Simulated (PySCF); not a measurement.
Ligand exchange on a metal centre used in film growth or etching (M(amd)X3, M = Zr). Isolated molecules, 0 K electronic values unless said otherwise. One relaxed conformer stands for each flexible species; it need not be the lowest.

All values below come from PySCF with TPSSh-D3(BJ)/def2-TZVP // BP86-D3(BJ)/def2-SVP. 

```tsv
species	HOMO (eV)	LUMO (eV)	mean distance from the central atom to its bonded neighbours (Å)
X = Cl ([Zr(formamidinato)(Cl)3])	(withheld)	-2.69	2.370
X = F ([Zr(formamidinato)(F)3])	-6.94	-1.81	2.161
X = Br ([Zr(formamidinato)(Br)3])	-7.11	-2.81	2.444
X = OH ([Zr(formamidinato)(OH)3])	-6.01	-0.69	(withheld)
X = NH2	-5.65	-0.64	2.258
X = H ([Zr(formamidinato)(H)3])	-6.63	(withheld)	(withheld)
```

Question: Some entries are withheld; supply them.

Answer: 
- X = Cl ([Zr(formamidinato)(Cl)3]), HOMO (eV): -7.13
- X = OH ([Zr(formamidinato)(OH)3]), mean distance from the central atom to its bonded neighbours (Å): 2.194
- X = H ([Zr(formamidinato)(H)3]), LUMO (eV): -2.06
- X = H ([Zr(formamidinato)(H)3]), mean distance from the central atom to its bonded neighbours (Å): 2.129
